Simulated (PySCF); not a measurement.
PySCF was given this input:
```python
from pyscf import gto, scf, dft

mol = gto.Mole()
mol.atom = '''
    C     1.183430   -0.429527    1.020564
    C     0.455647    0.729211    0.401061
    N    -0.230192    0.271199   -0.850179
    C    -1.433372   -0.550144   -0.565950
    H     1.931560   -0.918867    0.382495
    H     1.802811   -0.069916    1.927505
    H     0.502699   -1.161670    1.437085
    H     1.300068    1.502024    0.142176
    H    -0.211386    1.158682    1.040050
    H     0.382519   -0.281717   -1.429577
    H    -0.472459    1.149093   -1.349508
    H    -2.163146    0.005046    0.045372
    H    -1.926749   -0.761602   -1.482277
    H    -1.149919   -1.430432   -0.091170
'''
mol.basis = '6-31g'
mol.charge = 1
mol.spin = 0
mol.verbose = 4
mol.build()

mf = dft.RKS(mol)
mf.xc = 'pbe0'
mf.kernel()
g = mf.nuc_grad_method()
grad = g.kernel()
```

Question: What is the computed Mulliken (on the basis functions themselves) charges in atom order (PBE0/6-31G, gradient (PySCF))?

Answer: C1 -0.55, C2 -0.23, N3 -0.70, C4 -0.39, H5 0.21, H6 0.25, H7 0.22, H8 0.25, H9 0.26, H10 0.43, H11 0.44, H12 0.26, H13 0.26, H14 0.26

Question: What is the computed nuclear repulsion energy (PBE0/6-31G, gradient)?

Answer: 144.1261 Eh

Question: Predict the total energy from PBE0/6-31G, gradient.

Answer: -174.5731 Eh

Question: Predict the HOMO energy from PBE0/6-31G, gradient.

Answer: -14.71 eV

Question: Roughly what does it cost on one core?

Answer: very roughly 25 core-seconds.
